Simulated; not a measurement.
`OC[SiH](O)F` and `OC[SiH2]F` differ in one atom or group.

PBE0-D4/def2-TZVP geometries, multiplicity 1. Each molecule was computed in one conformer, which needn't be the lowest.

| property | `OC[SiH](O)F` |
| --- | --- |
| HOMO–LUMO gap (PBE/def2-TZVPP) / eV | 5.57 |
| HOMO energy (PBE/def2-TZVPP) / eV | -6.22 |
| HOMO energy (B3LYP/def2-TZVPP) / eV | -7.55 |
| size of the dipole moment (B3LYP/def2-TZVPP) / D | 1.33 |
| HOMO energy (ωB97M-V/def2-TZVPP) / eV | -10.11 |
| zero-point energy (PBE0-D4/def2-TZVP) / kJ/mol | 180.3 |

**Question.** What does the change do to each property? (An estimate is asked.)

**Answer.** The calculation gave: 
```csv
property,`OC[SiH2]F`,shift
HOMO–LUMO gap (PBE/def2-TZVPP) / eV,5.26,-0.31
HOMO energy (PBE/def2-TZVPP) / eV,-6.19,0.03
HOMO energy (B3LYP/def2-TZVPP) / eV,-7.51,0.04
size of the dipole moment (B3LYP/def2-TZVPP) / D,1.23,-0.10
HOMO energy (ωB97M-V/def2-TZVPP) / eV,-10.09,0.02
zero-point energy (PBE0-D4/def2-TZVP) / kJ/mol,162.6,-17.7
```

The zero-point energy changes by -17.7 kJ/mol with -3 modes. Dipoles are sizes alone; their direction can turn.

B3LYP here is the variant with VWN-RPA as its local correlation; programs differ in this.

Positive LUMOs are unbound, so they and the gaps depend on the basis.

Wall times of runs on species here (9 to 10 atoms): PBE0-D4/def2-TZVPP single point (2 runs), 2.7 to 3.2 s each; PBE0-D4/def2-TZVP vibrational analysis (2 runs), 91 s to 2.2 min each. They ran on 2 to 4 threads of Arm Neoverse V1 (where recorded). Some hosts were shared with other jobs. The program was a development build.
